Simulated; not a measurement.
Relaxation of In(CNMe)H3 (C₂H₆InN) with RKS PBE-D4/def2-SVP.

```sh
$ dft run in.yaml --threads 2 --pin off --events-out ev --progress --plain --max-ram 4352MiB
```

```yaml
crystal:
  periodic: [false, false, false]
  atoms:
    - {symbol: C, position_ang: [-0.005090, -0.000130, -0.244860]}
    - {symbol: C, position_ang: [0.000160, -0.004970, 2.326450]}
    - {symbol: In, position_ang: [0.000110, 0.004080, -2.616230]}
    - {symbol: N, position_ang: [-0.000200, -0.002320, 0.912760]}
    - {symbol: H, position_ang: [-1.029680, -0.015700, 2.683820]}
    - {symbol: H, position_ang: [0.506450, 0.891420, 2.684610]}
    - {symbol: H, position_ang: [0.523870, -0.892370, 2.682330]}
    - {symbol: H, position_ang: [1.696900, 0.009580, -2.803600]}
    - {symbol: H, position_ang: [-0.846170, 1.474330, -2.809430]}
    - {symbol: H, position_ang: [-0.846360, -1.463930, -2.815840]}
basis:
  gaussian: {orbitals: def2-SVP}
hamiltonian: {xc: pbe, dispersion: d4}
scf: {omitted_lower_state_checks: [starts]}
output: {orbitals: {seedname: orbitals}}
relax: {f_tol: 0.02, max_steps: 100}
```

Run time 11 s (2 threads of Arm Neoverse V1 on a shared host).

Positions (Å) and forces (eV/Å) at steps 1, 2, 3, 4, 6 of 6:

```xyz
10
step=1 energy=-8825.9201 eV
C    -0.005    0.000   -0.245    0.000    0.003   -1.997
C     0.000   -0.005    2.326    0.002    0.000   -0.696
In    0.000    0.004   -2.616    0.000    0.013    0.110
N     0.000   -0.002    0.913   -0.004   -0.007    2.010
H    -1.030   -0.016    2.684   -0.535   -0.005    0.273
H     0.506    0.891    2.685    0.265    0.468    0.278
H     0.524   -0.892    2.682    0.273   -0.461    0.271
H     1.697    0.010   -2.804    0.531   -0.003   -0.080
H    -0.846    1.474   -2.809   -0.266    0.456   -0.082
H    -0.846   -1.464   -2.816   -0.267   -0.465   -0.086
10
step=2 energy=-8825.9897 eV
C    -0.003    0.000   -0.237    0.005    0.000    0.012
C     0.000   -0.005    2.354    0.004    0.000   -0.290
In    0.000    0.006   -2.639    0.001    0.002   -0.095
N     0.000   -0.002    0.939   -0.009   -0.001   -0.007
H    -1.039   -0.016    2.722   -0.151   -0.001    0.091
H     0.511    0.899    2.725    0.074    0.132    0.092
H     0.528   -0.900    2.721    0.077   -0.130    0.090
H     1.753    0.007   -2.855   -0.139    0.001    0.034
H    -0.877    1.523   -2.862    0.071   -0.121    0.037
H    -0.873   -1.512   -2.869    0.067    0.118    0.037
10
step=3 energy=-8825.9947 eV
C    -0.004    0.000   -0.246    0.006    0.000    0.026
C     0.000   -0.005    2.345    0.003    0.000   -0.114
In    0.000    0.005   -2.646    0.000    0.000    0.005
N     0.000   -0.002    0.930   -0.008    0.000    0.035
H    -1.042   -0.016    2.719   -0.015    0.000    0.023
H     0.512    0.902    2.721    0.007    0.013    0.024
H     0.530   -0.903    2.717    0.008   -0.013    0.023
H     1.742    0.008   -2.841   -0.004    0.000   -0.007
H    -0.870    1.513   -2.846    0.002   -0.004   -0.007
H    -0.868   -1.503   -2.853    0.003    0.004   -0.007
10
step=4 energy=-8825.9946 eV rejected
C    -0.004    0.000   -0.246    0.006    0.000    0.077
C     0.000   -0.005    2.342    0.003    0.000   -0.018
In    0.000    0.005   -2.644    0.000    0.000   -0.003
N     0.000   -0.002    0.931   -0.009    0.000   -0.111
H    -1.042   -0.016    2.717   -0.026    0.000    0.025
H     0.512    0.901    2.719    0.013    0.022    0.026
H     0.530   -0.902    2.716    0.013   -0.022    0.025
H     1.742    0.008   -2.840   -0.004    0.000   -0.007
H    -0.870    1.513   -2.844    0.002   -0.004   -0.007
H    -0.868   -1.503   -2.851    0.003    0.004   -0.007
10
step=6 energy=-8825.9949 eV
C    -0.001    0.000   -0.244    0.000    0.000    0.003
C    -0.001   -0.005    2.345    0.000    0.000   -0.001
In    0.001    0.006   -2.646    0.000    0.000   -0.002
N    -0.001   -0.002    0.932   -0.001    0.000    0.000
H    -1.042   -0.016    2.723    0.000    0.000    0.000
H     0.511    0.902    2.724    0.000    0.000    0.000
H     0.529   -0.903    2.721    0.000    0.000    0.000
H     1.741    0.007   -2.849    0.000    0.000    0.000
H    -0.870    1.513   -2.850    0.000    0.000    0.000
H    -0.868   -1.502   -2.857    0.000    0.000    0.000
```

In the def2 sets In takes a core potential; there is no spin–orbit coupling. Another isomer (singlet) lies 0.89 eV lower at PBE0-D4/def2-TZVP; other spin states weren't run for this one.
